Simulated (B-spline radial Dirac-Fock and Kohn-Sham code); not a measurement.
The computed values come from a B-spline atomic structure program: Dirac-Hartree-Slater photoionisation with all multipoles and Dirac-Fock thresholds. Kinetic energies are from the vacuum level. Open shells are spread statistically over j, without multiplet splitting. Without correlation, outer binding energies are uncertain by a few eV, most for open f shells.

Question: A free atom or ion in its tabulated ground configuration is ionised with 600 eV photons and gives these photoelectron lines. Identify it and assign the lines.

```tsv
kinetic energy (eV)	relative cross section
227.7	20.2
293.3	20.1
314.3	49.3
424.4	66.8
428.1	100.0
509.0	4.7
530.6	4.3
534.2	9.8
543.5	3.6
543.9	4.7
```

Answer: Pr⁴⁺, [Xe] 4f1. Binding energies are hν less the kinetic energy: 4s 372.3 eV, 4p1/2 306.7 eV, 4p3/2 285.7 eV, 4d3/2 175.6 eV, 4d5/2 171.9 eV, 5s 91.02 eV, 5p1/2 69.39 eV, 5p3/2 65.82 eV, 4f5/2 56.53 eV, 4f7/2 56.14 eV.

Question: A free atom or ion in its tabulated ground configuration is ionised with 2000 eV photons and gives these photoelectron lines. Identify it and assign the lines.

| kinetic energy (eV) | relative cross section |
| --- | --- |
| 973.0 | 49.6 |
| 1113.8 | 52.1 |
| 1130.9 | 100.0 |
| 1870.7 | 7.9 |
| 1915.2 | 5.5 |
| 1917.3 | 10.6 |
| 1986.5 | 0.84 |
| 1986.8 | 1.2 |
| 1992.7 | 0.54 |

Answer: Ni, [Ar] 3d8 4s2. Binding energies are hν less the kinetic energy: 2s 1027.0 eV, 2p1/2 886.2 eV, 2p3/2 869.1 eV, 3s 129.3 eV, 3p1/2 84.84 eV, 3p3/2 82.67 eV, 3d3/2 13.47 eV, 3d5/2 13.20 eV, 4s 7.34 eV.

Question: A free atom or ion in its tabulated ground configuration is ionised with 2210 eV photons and gives these photoelectron lines. Identify it and assign the lines.

| kinetic energy (eV) | relative cross section |
| --- | --- |
| 1681.4 | 47.2 |
| 1771.5 | 52.5 |
| 1787.2 | 100.0 |
| 1946.1 | 38.6 |
| 1948.8 | 55.7 |
| 2093.3 | 8.4 |
| 2122.0 | 7.7 |
| 2124.3 | 14.7 |
| 2160.5 | 0.38 |
| 2160.7 | 0.55 |

Answer: Nb⁴⁺, [Kr] 4d1. Binding energies are hν less the kinetic energy: 3s 528.6 eV, 3p1/2 438.5 eV, 3p3/2 422.8 eV, 3d3/2 263.9 eV, 3d5/2 261.2 eV, 4s 116.7 eV, 4p1/2 87.98 eV, 4p3/2 85.68 eV, 4d3/2 49.51 eV, 4d5/2 49.28 eV.

Question: A free atom or ion in its tabulated ground configuration is ionised with 2690 eV photons and gives these photoelectron lines. Identify it and assign the lines.

```
kinetic energy (eV)  relative cross section
             1217.0                    32.8
             1377.2                    44.2
             1458.4                    87.1
             1735.4                    70.5
             1752.2                   100.0
             2306.0                     8.4
             2367.3                     9.6
             2384.7                    18.5
             2486.7                    11.3
             2489.7                    16.0
             2568.2                     1.9
             2585.0                    0.66
             2588.4                     1.3
```

Answer: La⁷⁺, [Kr] 4d10 5s2 5p2. Binding energies are hν less the kinetic energy: 3s 1473.0 eV, 3p1/2 1312.8 eV, 3p3/2 1231.6 eV, 3d3/2 954.6 eV, 3d5/2 937.8 eV, 4s 384.0 eV, 4p1/2 322.7 eV, 4p3/2 305.3 eV, 4d3/2 203.3 eV, 4d5/2 200.3 eV, 5s 121.8 eV, 5p1/2 105.0 eV, 5p3/2 101.6 eV.

Question: A free atom or ion in its tabulated ground configuration is ionised with 6880 eV photons and gives these photoelectron lines. Identify it and assign the lines.

```tsv
kinetic energy (eV)	relative cross section
256.1	21.4
1553.4	59.1
2203.7	76.5
2452.1	100.0
4934.2	5.5
5129.4	7.3
5482.9	16.3
5789.8	15.1
5852.9	19.7
6258.7	5.3
6275.6	6.4
6384.5	1.6
6466.3	2.0
6555.6	4.2
6677.8	3.2
6691.3	4.1
6795.1	0.38
6811.7	0.73
6823.0	0.46
6825.1	0.54
```

Answer: Es⁴⁺, [Rn] 5f9. Binding energies are hν less the kinetic energy: 3p1/2 6623.9 eV, 3p3/2 5326.6 eV, 3d3/2 4676.3 eV, 3d5/2 4427.9 eV, 4s 1945.8 eV, 4p1/2 1750.6 eV, 4p3/2 1397.1 eV, 4d3/2 1090.2 eV, 4d5/2 1027.1 eV, 4f5/2 621.3 eV, 4f7/2 604.4 eV, 5s 495.5 eV, 5p1/2 413.7 eV, 5p3/2 324.4 eV, 5d3/2 202.2 eV, 5d5/2 188.7 eV, 6p1/2 84.90 eV, 6p3/2 68.29 eV, 5f5/2 56.95 eV, 5f7/2 54.93 eV.

Run times: 3 of the runs behind this needed 5.1 to 6.5 s of wall time each, on one thread of AMD EPYC 7R43 (Zen 3) or Arm Neoverse N1. The hosts were shared, so the times are rough.
